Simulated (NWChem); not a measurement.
```csv
,SMILES,formula,geometry optimised at
A,O=CC[SiH3],C2H6OSi,PBE0/def2-SVP
B,C1C=C[SiH2]C=1,C4H6Si,PBE0/def2-SVP
C,OC1CC1,C3H6O,PBE0/def2-SVP
D,C1C[SiH2]O1,C2H6OSi,PBE0/def2-SVP
```

Question: Rank by dipole moment, lowest first, as NWChem gives it at BLYP/def2-SVP. Flexible species stand in one conformer each, which need not be the lowest.

Answer: B (0.54 D), C (1.38 D), D (1.70 D), A (2.36 D)
